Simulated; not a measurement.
A nudged elastic band was laid between two geometries of C3H9B (13 atoms, charge 0, multiplicity 1).

These are results of RKS PBE/6-31G* in the program, not measurements.

```json
{
  "movable images": "5",
  "climbing image": "yes",
  "spring": "5.0 eV/Å²",
  "optimiser": "quadratic models (default)",
  "start path": "through a guess of the saddle point",
  "force threshold": "0.05 eV/Å",
  "iteration limit": "60",
  "end points": "relaxed"
}
```

Image 0:

```xyz
13
Properties=species:S:1:pos:R:3
B -0.005 -0.010 0.002
C 1.299 0.574 0.682
C -1.345 -0.121 0.834
H -1.239 0.016 1.924
C 0.039 -0.465 -1.513
H 1.705 -0.217 1.347
H 2.110 0.860 -0.009
H 1.083 1.425 1.355
H -2.023 0.682 0.474
H -1.893 -1.062 0.640
H 0.256 0.415 -2.151
H -0.878 -0.944 -1.897
H 0.890 -1.152 -1.689
```

Image 6:

```xyz
13
Properties=species:S:1:pos:R:3
B -1.228 -0.403 -0.786
C 1.742 0.753 1.567
C -2.134 -0.139 0.244
H 0.738 0.359 1.342
C -0.252 -0.716 -1.930
H 2.450 -0.081 1.683
H 2.077 1.406 0.746
H 1.709 1.335 2.501
H -2.304 0.872 0.633
H -2.732 -0.921 0.727
H -0.374 -0.016 -2.776
H -0.500 -1.721 -2.325
H 0.809 -0.729 -1.625
```

Problem. What changes between the two ends?

Solution. Bonds broken: B1–C2, C3–H4. Bonds formed: C2–H4. C3H9B becomes C2H5B + CH4.

Problem. What energy profile does the band end with?

Solution. The run converged. The highest image is number 3 of 0 to 6, 256.1 kJ/mol above the first end and 67.3 kJ/mol above the last; the last end lies 188.8 kJ/mol above the first. Neighbouring images differ by up to 2.6 eV, so the band resolves the path poorly. A vibrational analysis at the climbing image gives one clearly imaginary mode, 840i cm⁻¹: a first-order saddle point. The orbitals stay closed-shell, which can raise the energy where a bond breaks towards radicals; this wasn't checked here.

```csv
image,path coordinate (Å),energy (kJ/mol),B1–C2 (Å),C3–H4 (Å),C2–H4 (Å)
0,0.00,0.0,1.58,1.10,2.88
1,1.81,0.0,1.58,1.11,2.95
2,3.62,1.2,1.58,1.11,3.06
3,5.42,256.1,1.81,1.84,1.38
4,7.20,192.5,3.18,2.82,1.10
5,8.97,189.8,3.79,3.13,1.10
6,10.74,188.8,3.96,3.11,1.10
```

Problem. What is the geometry of the highest image?

Solution. 
```xyz
13
Properties=species:S:1:pos:R:3:forces:R:3
B -0.312 0.061 -0.130 0.00 0.00 0.00
C 1.092 0.340 0.970 0.00 0.00 0.00
C -1.594 0.429 0.451 0.00 0.00 0.00
H -0.073 -0.400 1.056 0.00 0.00 0.00
C 0.133 -0.614 -1.491 0.00 0.00 0.00
H 1.817 -0.485 1.050 0.00 0.00 0.00
H 1.527 1.100 0.299 0.00 0.00 0.00
H 0.936 0.815 1.952 0.00 0.00 0.00
H -1.717 0.837 1.463 0.00 0.00 0.00
H -2.549 0.272 -0.072 0.00 0.00 0.00
H -0.742 -0.827 -2.130 0.00 0.00 0.00
H 0.674 -1.567 -1.342 0.00 0.00 0.00
H 0.809 0.038 -2.076 0.00 0.00 0.00
```

The run took 3.9 min on 2 threads of Arm Neoverse V1 (shared host), peak memory 0.12 GiB.
